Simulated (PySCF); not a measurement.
# Assignment exercise: C4H8N2Si2

Atoms are numbered as in `[CH3:1][C:2]#[C:3][SiH2:4][Si@@H:5]([NH2:6])[C:7]#[N:8]` (H(Xn): hydrogen on atom n). Ha(Si4) is pro-R; Hb(Si4) is pro-S.

Theory: shieldings: GIAO PBE0/pcSseg-1, geometry: GFN2-xTB, in PySCF 2.14 (fast rotation and ring inversion assumed for equivalent nuclei, gas phase, a single conformation, non-relativistic Hamiltonian).

Referencing at the same level of theory: ¹³C and ¹H vs TMS.

Q: Assign these signals to the numbered atoms. ¹³C{¹H} NMR (computed): δ 127.5 (C), 118.5 (C), 74.4 (C), 6.4 (CH3).

A: 
127.5 → C7, nitrile carbon: this is the usual window of a C≡N carbon, which has no attached hydrogen
118.5 → C2, alkyne carbon
74.4 → C3, alkyne carbon: sp carbons lie upfield of alkene carbons because the cylindrical π system leaves one tensor component strongly shielded
6.4 → C1, propargylic methyl carbon: saturated and bonded to C and H only

Q: Assign these signals to the numbered atoms. ¹H NMR (600 MHz, computed): δ 4.92 (m, 1H), 4.44 (m, 1H), 4.40 (m, 1H), 2.16 (s, 3H), 0.85 (br s, 2H).

A: 
4.92 → H(Si5), hydrogen on a silicon bonded to C, N, Si
4.44 → Hb(Si4), hydrogen on a silicon bonded to C, Si
4.40 → Ha(Si4), hydrogen on a silicon bonded to C, Si
2.16 → H(C1), hydrogen on a propargylic methyl carbon
0.85 → H(N6), hydrogen on a nitrogen bonded to Si: labile proton, position sensitive to the medium

Hb(Si4) and Ha(Si4) lie closer than the usual error of such a calculation, so a measured spectrum could show them in the other order.

Exchangeable OH/NH protons stand at their gas-phase positions; hydrogen bonding in a real sample shifts them, mostly to higher δ. Shifts are as computed. Against solution values, carbons near 30 ppm lie about +3 ppm off and those near 130 ppm about +5 ppm. Of 1309 compounds with measured shifts, 239 miss one by over three times the rms of a fit or turn the order of signals round; such compounds aren't used in these exercises. Multiplicities follow the n + 1 count of equivalent neighbours, as no J values were calculated; m marks all less simple cases, F and P coupling included.

The PBE0/pcSseg-1 NMR shielding run behind this (16 atoms in its input) needed 32 s (wall time) on one thread of Arm Neoverse V1, with a peak memory of 0.8 GiB. The host was shared with other jobs.
